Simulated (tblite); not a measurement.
C₆H₁₃FOSi₂.
SMILES with atom numbers: `[CH2:1]=[CH:2][Si@@H:3]1[C@H:4]([CH2:5][F:6])[CH2:7][Si@@H:8]1[O:9][CH3:10]` (hydrogens: H11, H12 on C1; H13 on C2; H14 on Si3; H15 on C4; H16, H17 on C5; H18, H19 on C7; H20 on Si8; H21, H22, H23 on C10)

Structure optimised with GFN2-xTB, isolated species.

Q: What internal coordinates does the optimisation give?

A: 
```
                     bond  length (Å)
                    C1=C2       1.325
                   C2–Si3       1.887
                   Si3–C4       1.949
                    C4–C5       1.514
                    C5–F6       1.379
                    C4–C7       1.547
                   C7–Si8       1.934
                   Si8–O9       1.626
                   O9–C10       1.397
                  Si3–Si8       2.309
                   C1–H11       1.080
                   C1–H12       1.078
                   C2–H13       1.083
                  Si3–H14       1.471
                   C4–H15       1.093
                   C5–H16       1.097
                   C5–H17       1.096
                   C7–H18       1.089
                   C7–H19       1.092
                  Si8–H20       1.473
C10–H21, C10–H22, C10–H23       1.092
```

Bonds in one row agree within 0.01 Å and their mean is given. A selection of angles:
```
      angle  degrees
  C2–C1–H11    122.6
  C2–C1–H12    121.6
 H11–C1–H12    115.8
  C1–C2–Si3    123.9
  C1–C2–H13    118.6
 Si3–C2–H13    117.5
  C2–Si3–C4    111.7
 C2–Si3–Si8    122.0
 C2–Si3–H14    108.3
 C4–Si3–Si8     77.4
 C4–Si3–H14    111.6
Si8–Si3–H14    121.3
  Si3–C4–C5    116.7
  Si3–C4–C7    101.2
 Si3–C4–H15    109.7
   C5–C4–C7    112.1
  C5–C4–H15    107.6
  C7–C4–H15    109.4
   C4–C5–F6    110.7
  C4–C5–H16    112.4
  C4–C5–H17    111.4
  F6–C5–H16    106.3
  F6–C5–H17    106.2
 H16–C5–H17    109.6
  C4–C7–Si8     99.9
  C4–C7–H18    111.8
  C4–C7–H19    109.4
 Si8–C7–H18    117.8
 Si8–C7–H19    111.3
 H18–C7–H19    106.4
  C7–Si8–O9    117.3
 C7–Si8–H20    109.6
 O9–Si8–H20    109.2
 Si3–Si8–C7     79.0
 Si3–Si8–O9    111.8
Si3–Si8–H20    127.3
 Si8–O9–C10    129.9
 O9–C10–H21    110.6
 O9–C10–H23    108.0
H21–C10–H22    108.7
```

Torsions: C1–C2–Si3–C4 73° (synclinal); C2–Si3–C4–C5 14° (synperiplanar); Si3–C4–C5–F6 63° (synclinal); Si3–C4–C7–Si8 -15° (synperiplanar); C4–C7–Si8–O9 121° (anticlinal); C7–Si8–O9–C10 81° (synclinal); C2–Si3–Si8–C7 98° (anticlinal).

The 3 C–Si bonds span 1.887 Å (C2–Si3, drawn single) to 1.949 Å (Si3–C4, drawn single), a spread of 0.062 Å. Si8 (oxygen-bound silicon) has angles from 79.0° to 127.3°. Of the pairs four or more bonds apart, H17···H19 is among the closest relative to their van der Waals radii: 2.45 Å, 102 % of the sum of Bondi's values. Si3 (SiH silicon) has angles from 77.4° to 122.0°. The 3 C–C bonds span 1.325 Å (C1=C2, drawn double) to 1.547 Å (C4–C7, drawn single), a spread of 0.222 Å. The 4-membered ring Si3–C4–C7–Si8 has internal angles of 77.4° to 101.2° (sum 357°, against 360° for a flat polygon); it is puckered, 0.10 Å rms from its mean plane, widest ring torsion 15°. O9 (silyl ether oxygen) is bent (angle 129.9°).

Point group: C1 (no symmetry element, even within 0.4 Å). Its lowest GFN2-xTB frequency is 15 cm⁻¹, too small to tell a flat minimum from a shallow saddle. One conformer, not necessarily the lowest.

Hardware: one thread, Arm Neoverse N1 (aarch64) (shared host). Cost: 4.4 s. That covers the optimisation of the geometry.

The numbers are calculated, not measured.
